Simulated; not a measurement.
Cost and result up the ladder for trans-NiCl2(CO)2 (NiC2Cl2O2) (7 atoms). The state is a singlet with charge 0. Geometry: PBE0-D4/def2-SVP.

```xyz
7

C     1.7072    0.2221    0.6137
C    -1.7072   -0.2223   -0.6131
Cl   -0.0930    2.0977   -0.4783
Cl    0.0938   -2.0963    0.4750
Ni    0.0002    0.0009   -0.0011
O     2.7585    0.3610    0.9925
O    -2.7595   -0.3631   -0.9886
```

The program on 4 threads of Arm Neoverse V2 on a shared host. Times are rough, and most runs start from the orbitals of an earlier one. No level here is sound enough to serve as a yardstick. Binding counts from free atoms at the same level (C triplet, Cl doublet, Ni triplet, O triplet; other spins of the atoms weren't run), without zero-point energy or a counterpoise term.

HSE06 is defined as in plane-wave codes, on full-range PBE exchange. No other spin state of charge 0 was run.

Run but left out: MP2/def2-TZVP, CCSD(T)/def2-SVP (restricted singlet, unstable towards broken spin symmetry).

```
                         level  functions  binding energy per atom (eV)                        remarks
PBE-D4/def2-TZVP (with forces)        243                          4.82  restricted SCF unstable in HF
            HSE06-D4/def2-TZVP        243                          4.46  restricted SCF unstable in HF
         LDA (SPW92)/def2-TZVP        243                          5.52  restricted SCF unstable in HF
              PBE0-D4/def2-SVP        123                          4.56  restricted SCF unstable in HF
               PBE-D4/def2-SVP        123                          4.98  restricted SCF unstable in HF
           r2SCAN-D4/def2-TZVP        243                          4.61  restricted SCF unstable in HF
             ωB97X-V/def2-TZVP        243                          4.46  restricted SCF unstable in HF
             PBE0-D4/def2-TZVP        243                          4.46  restricted SCF unstable in HF
```

Problem. Estimate how long each takes.

Solution. PBE-D4/def2-SVP 1.2 s; LDA (SPW92)/def2-TZVP 1.6 s; PBE0-D4/def2-SVP 1.9 s; PBE-D4/def2-TZVP (with forces) 3.3 s; HSE06-D4/def2-TZVP 5.5 s; PBE0-D4/def2-TZVP 6 s; r2SCAN-D4/def2-TZVP 6.5 s; ωB97X-V/def2-TZVP 12 s. On shared hardware such times vary by a factor of up to 3.
